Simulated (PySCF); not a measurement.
PySCF input (TPSSh/def2-TZVPD):

```python
from pyscf import gto, scf, dft

mol = gto.M(
    atom='''
    C    -1.80766745   -0.12541184    0.05783242
    C    -0.64325662   -1.09471643    0.03534137
    C     0.66971766   -0.81910144   -0.00925837
    C     1.11178125    0.50812232   -0.04162774
    N     1.62036726    1.56467281   -0.07225544
    H    -1.45419284    0.90727546    0.03235136
    H    -2.48054554   -0.27739282   -0.79844251
    H    -2.42606234   -0.25270018    0.95808535
    H    -0.96521916   -2.14324777    0.06006774
    ''',
    basis='def2-tzvpd',
    charge=-1,
    spin=0,
    verbose=4,
)

mf = dft.RKS(mol, xc='tpssh').density_fit(auxbasis='def2-universal-jkfit')
mf.grids.level = 3
mf.conv_tol = 1e-9
mf.max_cycle = 100
mf.max_memory = 1500
mf.kernel()
if not mf.converged:
    mf = mf.newton()
    mf.kernel(mf.make_rdm1())
mf.analyze()
```

Output:

```
PySCF version 2.14.0

[INPUT] verbose = 4
[INPUT] num. atoms = 9
[INPUT] num. electrons = 36
[INPUT] charge = -1
[INPUT] spin (= nelec alpha-beta = 2S) = 0
[INPUT] symmetry False subgroup None
[INPUT] Mole.unit = angstrom
[INPUT] Symbol           X                Y                Z      unit          X                Y                Z       unit  Magmom
[INPUT]  1 C     -1.807667450000  -0.125411840000   0.057832420000 AA   -3.415996404791  -0.236994030378   0.109287434921 Bohr   0.0
[INPUT]  2 C     -0.643256620000  -1.094716430000   0.035341370000 AA   -1.215578839613  -2.068714236762   0.066785510167 Bohr   0.0
[INPUT]  3 C      0.669717660000  -0.819101440000  -0.009258370000 AA    1.265582958185  -1.547877389837  -0.017495783660 Bohr   0.0
[INPUT]  4 C      1.111781250000   0.508122320000  -0.041627740000 AA    2.100962072927   0.960212022579  -0.078665027785 Bohr   0.0
[INPUT]  5 N      1.620367260000   1.564672810000  -0.072255440000 AA    3.062050342612   2.956803085454  -0.136542992610 Bohr   0.0
[INPUT]  6 H     -1.454192840000   0.907275460000   0.032351360000 AA   -2.748026199903   1.714502138939   0.061135210157 Bohr   0.0
[INPUT]  7 H     -2.480545540000  -0.277392820000  -0.798442510000 AA   -4.687551710111  -0.524196458721  -1.508837670110 Bohr   0.0
[INPUT]  8 H     -2.426062340000  -0.252700180000   0.958085350000 AA   -4.584593383721  -0.477534131828   1.810518915458 Bohr   0.0
[INPUT]  9 H     -0.965219160000  -2.143247770000   0.060067740000 AA   -1.823999862583  -4.050151302385   0.113511577522 Bohr   0.0

nuclear repulsion = 132.919997671075
number of shells = 85
number of NR pGTOs = 304
number of NR cGTOs = 221
basis = def2-tzvpd
ecp = {}

******** <class 'pyscf.df.df_jk.DFRKS'> ********
method = DFRKS
initial guess = minao
damping factor = 0
level_shift factor = 0
DIIS = <class 'pyscf.scf.diis.CDIIS'>
diis_start_cycle = 1
diis_space = 8
diis_damp = 0
SCF conv_tol = 1e-09
SCF conv_tol_grad = None
SCF max_cycles = 100
direct_scf = False
XC library pyscf.dft.libxc version 7.1.2
    S. Lehtola, C. Steigemann, M. J. T. Oliveira, and M. A. L. Marques,  SoftwareX 7, 1–5 (2018)
XC functionals = tpssh
    V. N. Staroverov, G. E. Scuseria, J. Tao, and J. P. Perdew,  J. Chem. Phys. 119, 12129 (2003)
radial grids:
    Treutler-Ahlrichs [JCP 102, 346 (1995); DOI:10.1063/1.469408] (M4) radial grids

becke partition: Becke, JCP 88, 2547 (1988); DOI:10.1063/1.454033
pruning grids: <function nwchem_prune>
grids dens level: 3
symmetrized grids: False
atomic radii adjust function: <function treutler_atomic_radii_adjust>
small_rho_cutoff = 0
Set gradient conv threshold to 3.16228e-05
Initial guess from minao.
tot grids = 109608
******** <class 'pyscf.df.df.DF'> ********
auxbasis = def2-universal-jkfit
init E= -209.958561875926
  HOMO = -0.252069559284145  LUMO = -0.115293010207594  gap/eV = 3.72188
[...]
cycle= 12 E= -209.631924202574  delta_E= -1.65e-10  |g|= 3.56e-06  |ddm|= 9.61e-05
  HOMO = 0.0114783228493209  LUMO = 0.133541919860444  gap/eV = 3.32152
Extra cycle  E= -209.631924202573  delta_E= 1.59e-12  |g|= 3.93e-06  |ddm|= 6.31e-05
converged SCF energy = -209.631924202573
**** SCF Summaries ****
Total Energy =                        -209.631924202572634
Nuclear Repulsion Energy =             132.919997671075237
One-electron Energy =                 -551.831143951966169
Two-electron Energy =                  209.279222078318270
Two-electron Coulomb Energy =          239.539678620689244
DFT Exchange-Correlation Energy =      -30.260456542370981
HOMO-LUMO gap [eV] =                     3.321519657259393
**** MO energy ****
MO #1   energy= -14.0264820078462  occ= 2
MO #2   energy= -9.95368217460921  occ= 2
MO #3   energy= -9.93573355049528  occ= 2
MO #4   energy= -9.93406581609422  occ= 2
MO #5   energy= -9.89403452799542  occ= 2
MO #6   energy= -0.665464594306115 occ= 2
MO #7   energy= -0.586601982477596 occ= 2
MO #8   energy= -0.496375335671452 occ= 2
MO #9   energy= -0.386936259571854 occ= 2
MO #10  energy= -0.263122792942677 occ= 2
MO #11  energy= -0.242990152136541 occ= 2
MO #12  energy= -0.231868858165954 occ= 2
MO #13  energy= -0.182161619810365 occ= 2
MO #14  energy= -0.14736215781554  occ= 2
MO #15  energy= -0.143441999607096 occ= 2
MO #16  energy= -0.121625272556214 occ= 2
MO #17  energy= -0.0450062246129903 occ= 2
MO #18  energy= 0.0114783228493209 occ= 2
MO #19  energy= 0.133541919860444  occ= 0
MO #20  energy= 0.14836989720205   occ= 0
MO #21  energy= 0.161987827024881  occ= 0
MO #22  energy= 0.178410980127928  occ= 0
MO #23  energy= 0.199375894009047  occ= 0
MO #24  energy= 0.204792785678185  occ= 0
MO #25  energy= 0.226593664389003  occ= 0
MO #26  energy= 0.239021763331974  occ= 0
MO #27  energy= 0.247816127503963  occ= 0
MO #28  energy= 0.263029029723987  occ= 0
MO #29  energy= 0.264442470927307  occ= 0
MO #30  energy= 0.283053432691829  occ= 0
MO #31  energy= 0.293720231186553  occ= 0
MO #32  energy= 0.298879205215527  occ= 0
MO #33  energy= 0.301384466501612  occ= 0
MO #34  energy= 0.325256991210451  occ= 0
MO #35  energy= 0.334109865155931  occ= 0
MO #36  energy= 0.345873894661885  occ= 0
MO #37  energy= 0.355414946788305  occ= 0
MO #38  energy= 0.367399248257093  occ= 0
MO #39  energy= 0.371117121099815  occ= 0
MO #40  energy= 0.384640520515483  occ= 0
MO #41  energy= 0.387821279911455  occ= 0
MO #42  energy= 0.395638352090396  occ= 0
MO #43  energy= 0.408940037520415  occ= 0
MO #44  energy= 0.409746780760738  occ= 0
MO #45  energy= 0.424273200530396  occ= 0
MO #46  energy= 0.429014115316912  occ= 0
MO #47  energy= 0.431494269927833  occ= 0
MO #48  energy= 0.435900337830013  occ= 0
MO #49  energy= 0.442836985442681  occ= 0
MO #50  energy= 0.464051719528387  occ= 0
MO #51  energy= 0.480275522228477  occ= 0
MO #52  energy= 0.481575454705858  occ= 0
MO #53  energy= 0.507101355340987  occ= 0
MO #54  energy= 0.512471904141172  occ= 0
MO #55  energy= 0.522358540979345  occ= 0
MO #56  energy= 0.53471702512579   occ= 0
MO #57  energy= 0.540274201107964  occ= 0
MO #58  energy= 0.542847558583287  occ= 0
MO #59  energy= 0.544419027408441  occ= 0
MO #60  energy= 0.552532745245947  occ= 0
MO #61  energy= 0.574897791061362  occ= 0
MO #62  energy= 0.584207411343153  occ= 0
MO #63  energy= 0.603669084522185  occ= 0
MO #64  energy= 0.614734281042234  occ= 0
MO #65  energy= 0.628997458464909  occ= 0
MO #66  energy= 0.638430170481574  occ= 0
MO #67  energy= 0.660057505384029  occ= 0
MO #68  energy= 0.664939864179894  occ= 0
MO #69  energy= 0.666581839428404  occ= 0
MO #70  energy= 0.692101809816938  occ= 0
MO #71  energy= 0.700641366457247  occ= 0
MO #72  energy= 0.720357455400019  occ= 0
MO #73  energy= 0.72153940565406   occ= 0
MO #74  energy= 0.739507293106003  occ= 0
MO #75  energy= 0.757155272775304  occ= 0
MO #76  energy= 0.772114125683632  occ= 0
MO #77  energy= 0.785276641701717  occ= 0
MO #78  energy= 0.789839963045131  occ= 0
MO #79  energy= 0.792373450883647  occ= 0
MO #80  energy= 0.793271391679098  occ= 0
MO #81  energy= 0.823504377317714  occ= 0
MO #82  energy= 0.831192595529351  occ= 0
MO #83  energy= 0.833826922407999  occ= 0
MO #84  energy= 0.856706166888624  occ= 0
MO #85  energy= 0.863413300405525  occ= 0
MO #86  energy= 0.874600933168841  occ= 0
MO #87  energy= 0.897487424712442  occ= 0
MO #88  energy= 0.919046838032924  occ= 0
MO #89  energy= 0.921666791531015  occ= 0
MO #90  energy= 0.935246627879484  occ= 0
MO #91  energy= 0.951366605297954  occ= 0
MO #92  energy= 0.988240461585731  occ= 0
MO #93  energy= 0.99485505532479   occ= 0
MO #94  energy= 0.997316735675481  occ= 0
MO #95  energy= 1.05529086170109   occ= 0
MO #96  energy= 1.06624206152786   occ= 0
MO #97  energy= 1.1048290627656    occ= 0
MO #98  energy= 1.11606735448177   occ= 0
MO #99  energy= 1.15473628559975   occ= 0
MO #100 energy= 1.17269083632723   occ= 0
MO #101 energy= 1.19583501557317   occ= 0
MO #102 energy= 1.24292705467062   occ= 0
MO #103 energy= 1.26818439836646   occ= 0
MO #104 energy= 1.30095313494401   occ= 0
MO #105 energy= 1.31809125149014   occ= 0
MO #106 energy= 1.38523284870502   occ= 0
MO #107 energy= 1.42885308996918   occ= 0
[...]
```

It need not be the lowest isomer of its formula. Whether it binds its extra electron was not tested at this geometry.
